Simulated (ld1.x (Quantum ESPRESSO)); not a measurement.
**Before and after: TM potential for einsteinium (Es)**

* Element: Es (Z = 99)
* Generator: ld1.x (Quantum ESPRESSO) 7.5
* Type: norm-conserving Troullier–Martins (Kleinman–Bylander form)
* Functional: PBE
* Relativity: scalar-relativistic
* Frozen core: [Rn]
* Valence charge: 13
* Reference configuration: 5f11 6d0 7s1.5 7p0.5
* Partial waves: 7p (bound): rc 3.65 bohr; 6d (bound, empty): rc 2.50 bohr; 5f (bound): rc 1.25 bohr; 7s (bound): rc 2.50 bohr
* Local potential: the s channel
* Core correction: none

All-electron outer shells of the reference configuration (PBE, scalar-relativistic, ld1.x):

| shell | level (eV) | outermost node (bohr) | outermost maximum (bohr) |
| --- | --- | --- | --- |
| 6s | -59.16 | 0.67 | 1.17 |
| 6p | -25.52 | 0.77 | 1.43 |
| 5f | -5.50 | 0.38 | 0.84 |
| 7s | -4.61 | 1.53 | 3.17 |
| 7p | -1.28 | 2.02 | 4.98 |
| 6d | -1.28 | 0.93 | 2.35 |

Change: local potential the d channel.

Cutoffs: the cutoffs (Ry, on a coarse ladder) from which the occupation-weighted sum of valence levels, in a spherical-Bessel basis at the reference potential, stays within 10 and 1 mRy of its value at 400 Ry; they do not see the model core or the augmentation charge, which bear on the density cutoff. Errors are all-electron minus pseudo energies relative to the spin-unpolarised reference configuration.

Task: What does the change do?

Result: The potential gets neither clearly harder nor softer (160 Ry and 230 Ry → 160 Ry and 230 Ry); a bound ghost appears in s, which as a rule spoils a file; of the 5 tests that both files solve, the error grows in 0 and shrinks in 4 by more than 15 % and 0.3 meV (median size 217.3 → 218.8 meV). In the separable form a ghost depends on how the local part lies against the semilocal potential of the channel, so the choice of the local part can create or remove one.

| quantity | base | changed |
| --- | --- | --- |
| cutoff, loose | 160 Ry | 160 Ry |
| cutoff, tight | 230 Ry | 230 Ry |
| loose cutoff by channel (10 mRy a level) | p 6 Ry, f 140 Ry, s 8 Ry | s 10 Ry, p 6 Ry, f 140 Ry |
| bound ghosts | none | s |
| tests counted (converged, no solver errors) | 6 of 7 | 6 of 7 |
| error for 5f11 6d0 7s1 7p0, meV [ΔE 5.05 eV] | +17 | +8.4 |
| error for 5f11 6d0 7s0 7p0, meV [ΔE 17.53 eV] | +217 | +219 |
| error for 5f10 6d0 7s0 7p0, meV [ΔE 43.87 eV] | -949 | -435 |
| error for 5f12 6d0 7s0 7p0, meV [ΔE 5.04 eV] | -615 | -286 |
| error for 5f11 6d0 7s1.5 7p0, meV [ΔE 1.03 eV] | +1.5 | +0.9 |
| s: phases at 3.95 bohr within 0.05 rad from the reference energy up to (Ry; the scan ends near 5) | 0.8 | 1.4 |
| p: phases at 3.95 bohr within 0.05 rad from the reference energy up to (Ry; the scan ends near 5) | 1.0 | 0.0 |
| d: phases at 3.95 bohr within 0.05 rad from the reference energy up to (Ry; the scan ends near 5) | 1.1 | 1.3 |
| f: phases at 3.95 bohr within 0.05 rad from the reference energy up to (Ry; the scan ends near 5) | 0.5 | 0.8 |

Base: Tests not counted: 5f11 6d0 7s2 7p0 (solver errors, printed error +6.1 meV). These tests converged, but a pseudo level misses the all-electron one widely, so the file describes the atom poorly there or has found another state: 5f10 6d0 7s0 7p0: 5f by 2.5 eV (a node warning on the way). Changed file: Tests not counted: 5f10 6d1 7s2 7p0 (pseudo-atom not self-consistent, printed error -1355 eV). A true bound ghost makes a file unfit for plane-wave use even where its test errors are small: the radial tests pick states by their node count and pass the ghost by. Where a test does run into it, the solver fails or the error is huge.

Cost: of two timed runs behind this, the shorter took 2.7 s of wall time and the longer 4.1 s, on one thread (processor not recorded).
